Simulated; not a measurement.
C$_{3}$H$_{6}$Cl, charge +1, singlet, at a GFN2-xTB geometry (a state made from the parent by changing its charge); the program with B3LYP/3-21G.

Here is a job for the program.
Input:
```yaml
crystal:
  periodic: [false, false, false]
  atoms:
    - {symbol: C, position_ang: [-1.07175812, 0.22592028, -1.22993607]}
    - {symbol: C, position_ang: [0.05452937, 0.08696644, -0.32398934]}
    - {symbol: C, position_ang: [1.41248998, 0.31471623, -0.78567211]}
    - {symbol: Cl, position_ang: [-0.21158326, -0.33507559, 1.24940613]}
    - {symbol: H, position_ang: [-1.38008408, 1.28080775, -1.23721118]}
    - {symbol: H, position_ang: [-0.79585246, -0.00096702, -2.26031663]}
    - {symbol: H, position_ang: [-1.94708572, -0.34181909, -0.91872643]}
    - {symbol: H, position_ang: [1.80922614, -0.63456906, -1.17219178]}
    - {symbol: H, position_ang: [2.09125907, 0.61704149, 0.01054638]}
    - {symbol: H, position_ang: [1.44788511, 1.01017346, -1.62441962]}
basis:
  gaussian:
    orbitals: 3-21G.json
hamiltonian:
  xc: b3lyp
total_charge: 1
magnetization: {spin_polarized: true}
```
The basis file holds 3-21G in the JSON format of the Basis Set Exchange.

Q: Write the output that the program gives for this input, abridged.

A: 
```
Functional definition: B3LYP
644 factors; integrals over basis functions are off by at most 1.0e-3 eV
mean field evaluation 1: about -15637.8652 eV, gradient 4.1e1 eV
mean field evaluation 2: about -15636.1625 eV, gradient 4.2e1 eV
mean field evaluation 4: about -15645.3861 eV, gradient 2.1e0 eV
mean field evaluation 8: about -15645.4331 eV, gradient 4.1e-2 eV
mean field -15645.43310425 eV, -574.9590617256 hartree, gradient 6.6e-6 eV, S^2 0.000000; 0 other end points of the search recorded, 0 dependent functions left out
reference -15645.43330928 eV, -574.9590692605 hartree; 20, 20 occupied and 32, 32 virtual orbitals, 644 factors
Total energy: -15645.43330928 eV, -574.9590692605 hartree
```
